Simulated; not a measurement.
All-electron atom: No17+ in [Hg] 5f5. Method: scalar-relativistic Kohn-Sham, PW91, spin-polarised, spherical densities, point nucleus; open shells are filled with parallel spins first (spin-orbit coupling, left out, can overturn this in heavy ions); computed with a radial shooting solver on a logarithmic mesh with Libxc functionals.

Local quantities along the radius. ELF = 1/(1 + alpha^2) is the electron localisation function; alpha = (tau - tau_W)/tau_unif compares the Pauli kinetic energy density with that of the uniform gas (summed over spins). tau is taken from the large components.

```
   r/bohr * ELF (the largest magnitude, 1, reaches the edge; | marks zero)
0.0007472 |                                                      *
0.0009887 |                                                      *
 0.001308 |                                                      *
 0.001717 |                                                      *
 0.002272 |                                                      *
 0.003006 |                                                      *
 0.003977 |                                                      *
 0.005221 |                                                     *
 0.006908 |                                                   *
  0.00914 |                                          *
  0.01209 |                          *
    0.016 |                 *
    0.021 |                       *
  0.02779 |                                    *
  0.03677 |                                        *
  0.04865 |                              *
  0.06386 |                  *
  0.08449 |                             *
   0.1118 |                                     *
   0.1479 |                       *
   0.1942 |                     *
   0.2569 |                                     *
   0.3399 |                              *
   0.4497 |                *
   0.5903 |                                  *
    0.781 |                                 *
    1.033 |                     *
    1.367 |        *
    1.795 |*
    2.375 *
```

On this mesh the ELF has minima near r = 0.016, 0.064, 0.17, 0.45 bohr, which separate the shells, and maxima near 0.037 (0.75), 0.11 (0.70), 0.26 (0.70), 0.68 (0.67).

Self-consistent cycle (total energy in hartree, residual of the potential): 1: -36301.33635, 8e+01; 2: -36443.38231, 4e+01; 3: -36504.56670, 3e+00; 4: -36504.58895, 2e+00; 5: -36504.53047, 1e-01; 6: -36504.53300, 3e-02; 7: -36504.53371, 2e-03; 8: -36504.53384, 7e-05; 9: -36504.53385, 3e-05; 10: -36504.53385, 1e-05; 11: -36504.53385, 5e-06; 12: -36504.53385, 8e-07; 13: -36504.53385, 1e-07; 14: -36504.53385, 3e-09.

Time and hardware: the calculation behind this took 0.46 s on one thread (processor not recorded).
